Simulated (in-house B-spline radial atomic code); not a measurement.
Inner levels of dubnium as electrons are removed. A shift is the extra binding of the orbital against the neutral atom ([Rn] 5f14 6d3 7s2). Computed with an all-electron radial atomic-structure program (B-spline basis): non-relativistic Hartree-Fock, average of the configuration, point nuclei.

For ions that NIST doesn't list, the configuration is carried over from the isoelectronic series.

This level leaves out relativity, spin-orbit splitting included, which matters for heavy ions.

```json
{"ion": "Db92+", "configuration": "[Ne] 3s2 3p1", "shift of 1s (eV)": "9472.98", "radius of 1s (bohr)": "0.014379", "Σ<r²> (bohr²)": "0.088085", "change of density at nucleus (bohr⁻³)": "-839.24"}
{"ion": "Db93+", "configuration": "[Ne] 3s2", "shift of 1s (eV)": "?", "radius of 1s (bohr)": "?", "Σ<r²> (bohr²)": "?", "change of density at nucleus (bohr⁻³)": "?"}
{"ion": "Db94+", "configuration": "[Ne] 3s1", "shift of 1s (eV)": "10008.6", "radius of 1s (bohr)": "0.014378", "Σ<r²> (bohr²)": "0.047581", "change of density at nucleus (bohr⁻³)": "-12104.2"}
{"ion": "Db95+", "configuration": "[He] 2s2 2p6", "shift of 1s (eV)": "?", "radius of 1s (bohr)": "?", "Σ<r²> (bohr²)": "?", "change of density at nucleus (bohr⁻³)": "?"}
{"ion": "Db96+", "configuration": "[He] 2s2 2p5", "shift of 1s (eV)": "10899.8", "radius of 1s (bohr)": "0.014371", "Σ<r²> (bohr²)": "0.023353", "change of density at nucleus (bohr⁻³)": "-22974.6"}
{"ion": "Db97+", "configuration": "[He] 2s2 2p4", "shift of 1s (eV)": "11537.2", "radius of 1s (bohr)": "0.014365", "Σ<r²> (bohr²)": "0.020262", "change of density at nucleus (bohr⁻³)": "-22081.7"}
{"ion": "Db98+", "configuration": "[He] 2s2 2p3", "shift of 1s (eV)": "12178.6", "radius of 1s (bohr)": "0.014359", "Σ<r²> (bohr²)": "0.017221", "change of density at nucleus (bohr⁻³)": "-21181.3"}
{"ion": "Db99+", "configuration": "[He] 2s2 2p2", "shift of 1s (eV)": "12824.1", "radius of 1s (bohr)": "0.014353", "Σ<r²> (bohr²)": "0.01423", "change of density at nucleus (bohr⁻³)": "-20273.3"}
{"ion": "Db100+", "configuration": "[He] 2s2 2p1", "shift of 1s (eV)": "?", "radius of 1s (bohr)": "?", "Σ<r²> (bohr²)": "?", "change of density at nucleus (bohr⁻³)": "?"}
{"ion": "Db101+", "configuration": "[He] 2s2", "shift of 1s (eV)": "14127.2", "radius of 1s (bohr)": "0.014341", "Σ<r²> (bohr²)": "0.0083931", "change of density at nucleus (bohr⁻³)": "-18434.5"}
{"ion": "Db102+", "configuration": "[He] 2s1", "shift of 1s (eV)": "14686.3", "radius of 1s (bohr)": "0.01434", "Σ<r²> (bohr²)": "0.0044495", "change of density at nucleus (bohr⁻³)": "-62375.2"}
{"ion": "Db103+", "configuration": "1s2", "shift of 1s (eV)": "15248", "radius of 1s (bohr)": "0.014337", "Σ<r²> (bohr²)": "0.00054837", "change of density at nucleus (bohr⁻³)": "-106842"}
{"ion": "Db104+", "configuration": "1s1", "shift of 1s (eV)": "17029.2", "radius of 1s (bohr)": "0.014286", "Σ<r²> (bohr²)": "0.00027211", "change of density at nucleus (bohr⁻³)": "-470650"}
```

**Question.** Fill in the row of Db93+.

**Answer.** shift of 1s (eV): 9751.88; radius of 1s (bohr): 0.014378; Σ<r²> (bohr²): 0.068885; change of density at nucleus (bohr⁻³): -496.15.

**Question.** Fill in the row of Db95+.

**Answer.** shift of 1s (eV): 10266.6; radius of 1s (bohr): 0.014377; Σ<r²> (bohr²): 0.026495; change of density at nucleus (bohr⁻³): -23860.

**Question.** Fill in the row of Db100+.

**Answer.** shift of 1s (eV): 13473.6; radius of 1s (bohr): 0.014347; Σ<r²> (bohr²): 0.011288; change of density at nucleus (bohr⁻³): -19357.7.

Cost: 14 timed runs behind this took 0.02 to 0.13 s of wall time each (median 0.03 s), on one thread (processor not recorded).
